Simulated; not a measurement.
Someone proposes this structure and relaxes it. GeF3(OH), start shape: square planar, trans F/F, F/O.

```xyz
6

Ge     0.0000     0.3808    -0.1465
F      1.7019     0.3808    -0.1465
F      0.0000     2.0827    -0.1465
F     -1.7019     0.3808    -0.1465
O      0.0000    -1.4076    -0.1465
H      0.0000    -1.8175     0.7326
```
Charge 0, spin multiplicity 1.

Problem. Does this structure survive relaxation with B3LYP (VWN5)-D3(BJ)/def2-TZVP, restricted, and what comes out?

Solution. After 14 energy evaluations the energy has fallen by 53.0 kcal/mol and the intended bonds are there, in a shape that is tetrahedral. The end point (Cs): first-order saddle, 78i cm⁻¹. The lowest imaginary mode moves mainly H6. The symmetry of the start probably held the run here.
Pushed off the saddle, the structure relaxes by a further 0.10 kcal/mol and now the bonds are those of the previous point, in a shape that is tetrahedral (now against before: another conformation, F–Ge–O–H torsions 60/180° against 0/121°). The end point (Cs): minimum.

Final geometry:
Bonds (Å): Ge1–F2 1.705, Ge1–F3 1.714, Ge1–F4 1.714, Ge1–O5 1.739, O5–H6 0.965; angles (°): F2–Ge1–F3 108.5, F2–Ge1–F4 108.5, F2–Ge1–O5 107.9, F3–Ge1–F4 106.3, F3–Ge1–O5 112.7, F4–Ge1–O5 112.7, Ge1–O5–H6 114.0.

Bonds are judged by distance (1.2 times the sum of covalent radii, 1.32 for bridging hydrogen, 1.5 where pieces are held stiffly; atoms across a flat four-ring of two O, N, S or halogen bridges, and doubly bridged s-block atoms, are not joined).
